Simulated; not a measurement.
Energy profile

The step: C₂H₇BO ([BH2][O][CH2][CH3]) → BH₃O ([BH2][OH]) + C₂H₄ (C=C); bonds formed: O2–H5; bonds broken: O2–C3, C4–H5 (atoms numbered as in the saddle structure below).

B1  (-1.290, 1.366, -1.079)
O2  (-0.541, 0.585, -0.315)
C3  (0.796, -0.956, -0.124)
C4  (0.786, -0.745, 1.254)
H5  (-0.059, 0.191, 0.879)
H6  (-1.962, 2.232, -0.574)
H7  (-1.297, 1.207, -2.276)
H8  (0.149, -1.686, -0.593)
H9  (1.540, -0.500, -0.764)
H10  (0.241, -1.442, 1.882)
H11  (1.638, -0.252, 1.710)
(Å)

Electronic energies by CCSD(T) at an estimated basis limit (MP2 extrapolated from triple and quadruple zeta, plus CCSD(T) − MP2 in triple zeta), on PBE0-D4/def2-TZVP structures; C2H7BO, closed shell; no counterpoise correction. Basis: def2-TZVPP and def2-QZVPP; cores frozen in the correlated methods. Extrapolation: Hartree–Fock as exp(−7.88 √X), correlation as X^−2.97.

(1) Give the profile in kcal/mol, counted from the start structure. (To be estimated.)

No T1 diagnostic of these runs exceeds 0.024.

Results:

(1) Computed:
```tsv
point	kcal/mol
start structure	0.00
saddle	70.20
end structure	13.01
separated: BH3O (linked as [BH2][OH]; B1, O2, H5, H6, H7; singlet) + C2H4 (linked as [CH2][CH2]; C3, C4, H8, H9, H10, H11; singlet)	16.73
```

For scale, one of the runs: CCSD(T)/def2-TZVPP, 222 basis functions (an equivalent command: `dft run in.yaml --threads 4`). The run took 68 s on 4 CPU threads (shared host), with 3.7 GiB of host memory at its peak.
